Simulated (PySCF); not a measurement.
Excited states between 380 and 750 nm. Vertical TDDFT excitations of isolated species (PySCF; the level stands beside each; core orbitals frozen in the response), one conformer each, no solvent.

1. `C#C[C@@H](C)C(C)C`
2. `PCP(C)C1CC1`
3. `O=C1CO[C@H](CO)[SiH2]1`
4. `P(/C(CC)(C)C)=P\[H]`
5. `C(N)(/C=C/CCl)=O`
6. `C=CC/C(C)=C/C`
7. `C=CCC=C(C)C`
8. `CC(=O)C(=O)C[SiH2]O`

Task: For which of them does the calculation put a singlet between 380 and 750 nm?

Result: 3, 4 and 8.

1. (B3LYP/def2-SVPD on a GFN2-xTB geometry) 187 nm (f 0.002); 183 nm (f 0.006); 182 nm (f 0.005); 172 nm (f 0.031); 171 nm (f 0.023).
2. (B3LYP/def2-SVPD on a GFN2-xTB geometry) 208 nm (f 0.041); 203 nm (f 0.021); 201 nm (f 0.048); 193 nm (f 0.043); 191 nm (f 0.106).
3. (CAM-B3LYP/def2-SVPD on a GFN2-xTB geometry) 387 nm (f 0.001); 215 nm (f 0.007); 205 nm (f 0.056); 194 nm (f 0.002); 186 nm (f 0.014). S1 lies in the visible range (380 to 750 nm), at 387 nm, f = 0.0006; light of that wavelength is violet, and its complementary colour is yellow-green; a Tamm–Dancoff triplet lies at 476 nm, without intensity as long as spin–orbit coupling is left out.
4. (CAM-B3LYP/def2-SVPD on a GFN2-xTB geometry) 394 nm (f 0.000); 275 nm (f 0.129); 259 nm (f 0.001); 215 nm (f 0.006); 191 nm (f 0.004). S1 lies in the visible range (380 to 750 nm), at 394 nm, dark in the vertical dipole picture (f under 0.0005); light of that wavelength is violet, and its complementary colour is yellow-green; a Tamm–Dancoff triplet lies at 562 nm, without intensity as long as spin–orbit coupling is left out.
5. (CAM-B3LYP/def2-SVPD on a GFN2-xTB geometry) 260 nm (f 0.000); 203 nm (f 0.194); 196 nm (f 0.280); 192 nm (f 0.008); 187 nm (f 0.185).
6. (PBE0/def2-SVPD on a GFN2-xTB geometry) 210 nm (f 0.131); 192 nm (f 0.003); 183 nm (f 0.192); 176 nm (f 0.086); 174 nm (f 0.010).
7. (PBE0/def2-SVPD on a GFN2-xTB geometry) 205 nm (f 0.228); 193 nm (f 0.014); 182 nm (f 0.232); 175 nm (f 0.023); 173 nm (f 0.005).
8. (PBE0/def2-SVPD on a GFN2-xTB geometry) 406 nm (f 0.001); 260 nm (f 0.006); 241 nm (f 0.000); 226 nm (f 0.056); 213 nm (f 0.027). S1 lies in the visible range (380 to 750 nm), at 406 nm, f = 0.0005; light of that wavelength is violet, and its complementary colour is yellow-green; a Tamm–Dancoff triplet lies at 496 nm, without intensity as long as spin–orbit coupling is left out.

Wall times: TDDFT CAM-B3LYP/def2-SVPD (3 runs, 13 to 19 atoms), 53 to 91 s each; TDDFT PBE0/def2-SVPD (3 runs, 16 to 19 atoms), 44 to 93 s each; TDDFT B3LYP/def2-SVPD (2 runs, 19 atoms), 42 s to 2.3 min each. They ran on one thread of various Arm Neoverse processors (where recorded). This isn't a like-for-like benchmark. Some hosts were shared with other jobs.
